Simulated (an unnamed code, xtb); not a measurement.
**Relative energy of two isomers of C3H6N2Si2**

Structure I: `C#C[SiH2]N[SiH2]C#N`, a singlet. Structure II: `C#CN([SiH3])[SiH2]C#N`, a singlet. Both are isolated molecules in the gas phase, relaxed with B3LYP-D3(BJ)/def2-SVP, each in the lowest conformer that the search found.

**Question.** Estimate E(II) − E(I) at the level CCSD(T)/def2-SVP + ΔMP2/def2-TZVPP.

**Answer.** Calculated at CCSD(T)/def2-SVP + ΔMP2/def2-TZVPP: E(II) − E(I) = +100.1 kJ/mol, so structure I lies lower.

The same difference at several levels:

```tsv
level	geometry	E(II) − E(I) (kJ/mol)	departure from the last row (kJ/mol)	job, with rough time for the two
B3LYP-D3(BJ)/def2-SVP	B3LYP-D3(BJ)/def2-SVP	+73.5	−26.6	optimisation, 9.7 min
HF/def2-SVP	B3LYP-D3(BJ)/def2-SVP	+89.9	−10.2	part of the CCSD(T) run
MP2/def2-SVP	B3LYP-D3(BJ)/def2-SVP	+81.7	−18.5	part of the CCSD(T) run
CCSD(T)/def2-SVP	B3LYP-D3(BJ)/def2-SVP	+80.9	−19.2	single point
CCSD(T)/def2-SVP + ΔMP2/def2-TZVPP	B3LYP-D3(BJ)/def2-SVP	+100.1		single point, 2.9 min
```

As drawn, II has 1 C–N, 1 Si–H in place of 1 C–Si, 1 N–H.

None of the levels shown reverses the order. The largest departure from CCSD(T)/def2-SVP + ΔMP2/def2-TZVPP is that of B3LYP-D3(BJ)/def2-SVP, 26.6 kJ/mol. Levels run at GFN2-xTB geometries aren't shown. The last row adds to CCSD(T) the change of the MP2 difference between the two basis sets, here +19.2 kJ/mol, a large step that makes the value less sure.

With thermal terms from frequencies at re-optimised GFN2-xTB minima (ideal gas, soft modes damped towards free rotors, one conformer each, 298.15 K, 1 atm): on the last row, ΔE + ΔZPE = +94.7, ΔH = +94.5, ΔG = +95.2 kJ/mol.

The correlated steps freeze 15 core orbitals. Codes used: unnamed code, xtb 6.7.1; the last row on 2 threads of Intel(R) Xeon(R) Processor @ 2.50GHz (Skylake/Cascade Lake) on a shared host.

Wall-clock times with 13 atoms in the input: unnamed code (10 runs), 1.8 s to 6.5 min each. They ran on 2 threads of Intel Xeon at 2.5 GHz (Skylake/Cascade Lake). The machines were shared with other jobs. The unnamed code was a development build.
